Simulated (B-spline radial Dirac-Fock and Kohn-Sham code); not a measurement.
Subshell cross sections of Tl⁺, photon energy 421 eV

System: Tl⁺, configuration [Xe] 4f14 5d10 6s2.

Model: the independent-particle Dirac-Slater model, thresholds from Dirac-Fock. Program: a radial finite-basis atomic code. The asymmetry parameter β is from the dipole term alone. Kinetic energies are from the vacuum level.

| subshell | electrons | binding (eV) | kinetic (eV) | σ (kb) | β |
| --- | --- | --- | --- | --- | --- |
| 4d5/2 | 6 | 404.0 | 17.01 | 195 | 1.25 |
| 4f5/2 | 6 | 136.4 | 284.6 | 1930 | 0.41 |
| 4f7/2 | 8 | 132.0 | 289.0 | 2580 | 0.44 |
| 5s | 2 | 155.4 | 265.6 | 39.6 | 1.64 |
| 5p1/2 | 2 | 111.4 | 309.6 | 25.9 | 0.34 |
| 5p3/2 | 4 | 91.41 | 329.6 | 94.5 | 0.59 |
| 5d3/2 | 4 | 29.39 | 391.6 | 48.4 | -0.01 |
| 5d5/2 | 6 | 27.24 | 393.8 | 77.0 | 0.34 |
| 6s | 2 | 18.37 | 402.6 | 5.54 | 1.72 |

Branching ratios of the spin-orbit partners (statistical value in brackets): 4f 1.33 (1.33), 5p 3.65 (2.00), 5d 1.59 (1.50).

Run: 6.0 s of CPU time on 1 thread of Neoverse-V1 (shared host), peak memory 0.48 GiB.

Values without a named source are computed, but for edge energies of neutral atoms, which are taken from tables.
